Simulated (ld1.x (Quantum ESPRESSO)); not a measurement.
## Building the ultrasoft potential for At (Z = 85) (LDA (PZ), non-relativistic).

| Item | Value |
| --- | --- |
| Element | astatine (At) |
| Generator | ld1.x (Quantum ESPRESSO) 7.5 |
| Type | ultrasoft |
| Functional | LDA (PZ) |
| Relativity | non-relativistic |
| Frozen core | [Xe] 4f14 |
| Valence charge | 17 |
| Reference configuration | 5d10 6s2 6p4 (charge +1) |
| Partial waves | 6s (bound): rcut 1.70, rcutus 2.20 bohr; 6s channel at -0.6 Ry: rcut 1.70, rcutus 2.20 bohr; 6p (bound): rcut 1.50, rcutus 2.05 bohr; 6p channel at 0.85 Ry: rcut 1.50, rcutus 2.05 bohr; 5d (bound): rcut 1.00, rcutus 1.25 bohr; 5d channel at 0.7 Ry: rcut 1.00, rcutus 1.25 bohr |
| Local potential | all-electron potential smoothed inside 1.00 bohr (lloc = -1) |
| Core correction | none |
| Augmentation charge | PSQ, radius 0.70 bohr |

All-electron outer shells of the reference configuration (LDA (PZ), non-relativistic, ld1.x):

```json
{"shell": "5p", "level (eV)": "-118.41", "outermost node (bohr)": "0.48", "outermost maximum (bohr)": "0.86"}
{"shell": "5d", "level (eV)": "-53.52", "outermost node (bohr)": "0.49", "outermost maximum (bohr)": "0.96"}
{"shell": "6s", "level (eV)": "-23.40", "outermost node (bohr)": "1.04", "outermost maximum (bohr)": "1.91"}
{"shell": "6p", "level (eV)": "-14.64", "outermost node (bohr)": "1.11", "outermost maximum (bohr)": "2.19"}
```

(1) Is a potential produced?

Results:

(1) No. ld1.x (Quantum ESPRESSO) 7.5 stopped with "chargeps: negative rho": the spherical valence density built from the smooth waves and the augmentation charge turned negative at some radius.

Time and hardware: the run behind this lasted 0.13 s of wall time on one thread (processor not recorded).
